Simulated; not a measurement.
**A correction line for B2PLYP/def2-TZVPP: vertical ionisation energy**

The vertical ionisation energy (cation less neutral) in eV of 8 molecular compounds of In: x at B2PLYP/def2-TZVPP, y at CCSD(T)/def2-TZVPP. Shapes, held fixed at every level: PBE0-D4/def2-TZVP. Flexible molecules stand in one conformer, not always the lowest. Programs: an electronic-structure code.

| molecule | x (eV) | y (eV) |
| --- | --- | --- |
| InH2(NH2) | 9.19 | 9.14 |
| C2H7InO (SMILES CC[O][InH2]) | 9.41 | ? |
| C4H9ClFIn (SMILES C[C](C)(C)[In]([F])[Cl]) | 9.59 | 9.72 |
| InH(GeH3)Cl | 9.60 | 9.75 |
| C2H7InO2S (SMILES C[O][In]([SH])[O]C) | 9.76 | 9.84 |
| CH5FInNO (SMILES C[O][In]([NH2])[F]) | 9.97 | 10.03 |
| In(NH2)Br2 | 9.98 | 10.01 |
| In(OH)(SH)Cl | 10.24 | 10.25 |

Q: Fit y = c + s·x to the known rows and predict y for C2H7InO.

A: 
1. Means of the 7 rows: x = 9.7614, y = 9.820.
2. Σ(Δx)² = 0.70229, Σ(Δx·Δy) = 0.7081, so the slope is 0.7081/0.70229 = 1.0083.
3. Intercept: 9.820 − (1.0083) × 9.7614 = -0.022. The largest residual of the fit is 0.10.
4. C2H7InO: -0.022 + 1.0083 × 9.41 = 9.47 eV.

CCSD(T)/def2-TZVPP gives 9.44 eV, so the prediction is off by +0.03 eV, within the largest residual. Uncorrected, B2PLYP/def2-TZVPP misses it by -0.03 eV, and the other rows by 0.07 on average. The line overshoots: the miss goes from -0.03 to +0.03. Left out in turn, the other rows are missed by 0.09 eV on average, worse than no correction. Cations run unrestricted. For atoms past krypton def2 sets carry core potentials with scalar relativity. Relativity is left out for Br, Ge. Outer-core shells of Br, Ge, In are correlated, in sets that cover them unevenly.

Run times: 16 timed runs behind this (inputs of 6 to 16 atoms) took 2.4 to 32 s of wall time each (median 9.8 s), on 2 threads of AMD EPYC 7R13 (where recorded), plus one NVIDIA H100 GPU for 9 of the runs. Launch command of the longest: `dft run in.yaml --threads 2 --pin off --events-out ev --progress --plain --max-ram 32768MiB --backend cuda --devices 0, --max-vram 18GiB`. Some hosts and some GPUs were shared, so the times are rough. The program was a development build.
